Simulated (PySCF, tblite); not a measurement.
Isomers of C4H14O2Si2. Method: GFN2-xTB as coded in tblite; computed harmonic values from a numerical Hessian at the method's own geometry, unscaled. Errors from tens to a few hundred cm⁻¹ against measured bands are possible. Modes of hydrogen on silicon can be 10 to 20 % off. One conformer each.

Electronic energies: PBE0/pcSseg-1 single points on the GFN2-xTB geometries (PySCF, gas phase).

```
                   SMILES  electronic energy, lowest = 0 (kcal/mol)
    COC[Si@@H](C)O[SiH2]C                                      30.0
    CC[Si@@H](OC)O[SiH2]C                                       0.0
CO[SiH2]OC[C@@H](C)[SiH3]                                      54.7
```

Problem. How do GFN2-xTB zero-point energies change the relative energies?

Solution. 
```tsv
SMILES	ZPE (kcal/mol)	of it from modes above 1550 cm⁻¹	electronic (kcal/mol)	with ZPE, lowest = 0 (kcal/mol)	lowest mode (cm⁻¹)	rings
CC[Si@@H](OC)O[SiH2]C	108.4	56.9	0.0	0.0	14	0
COC[Si@@H](C)O[SiH2]C	107.2	56.4	30.0	28.7	20	0
CO[SiH2]OC[C@@H](C)[SiH3]	106.3	54.3	54.7	52.5	26	0
```

The zero-point energies span 2.1 kcal/mol, from `CO[SiH2]OC[C@@H](C)[SiH3]` to `CC[Si@@H](OC)O[SiH2]C`. The order is unchanged.

Problem. And how do the electronic energies of GFN2-xTB itself compare?

Solution. `CC[Si@@H](OC)O[SiH2]C` 0.0; `COC[Si@@H](C)O[SiH2]C` 39.2; `CO[SiH2]OC[C@@H](C)[SiH3]` 28.9 kcal/mol, lowest = 0. Against the energies above, taken from the same isomer `CC[Si@@H](OC)O[SiH2]C`, the largest difference is 25.8 kcal/mol.

Wall-clock times with 22 atoms in the input: PBE0/pcSseg-1 NMR shielding in PySCF (3 runs), 41 s to 2.2 min each. They ran on one thread of Arm Neoverse V1 or Intel Xeon at 2.5 GHz. The times give a sense of scale. The hosts were shared with other jobs, which can slow a run.
